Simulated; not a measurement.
The numbers below are computed, except where a source is named.
Task: Coulomb parameter of the 4f shell of the samarium ion Sm3+ in the model configuration [Xe] 4f4 6p1, as a second difference U = [E(n + 0.5) + E(n - 0.5) - 2 E(n)] / (0.5)^2 with all orbitals relaxed. "Bare": the charge of the atom changes with n. "Screened": the 6p shell takes up the change at fixed total charge, which measures U(4f,4f) + U(6p,6p) - 2 U(4f,6p). Level of theory: scalar-relativistic Kohn-Sham, PBE, spin-unpolarised, spherical densities, finite nucleus; Fermi nuclear charge, rms radius 5.0819 fm (a radial shooting solver on a logarithmic mesh with Libxc functionals). Estimate both.

Result: U(bare) = 19.633 eV, U(screened by 6p) = 9.459 eV, against the Slater integral F0(4f,4f) = 29.572 eV with frozen orbitals.

Timing: 5 timed runs behind this took 0.17 to 0.18 s of wall time each (median 0.18 s), on one thread (processor not recorded).
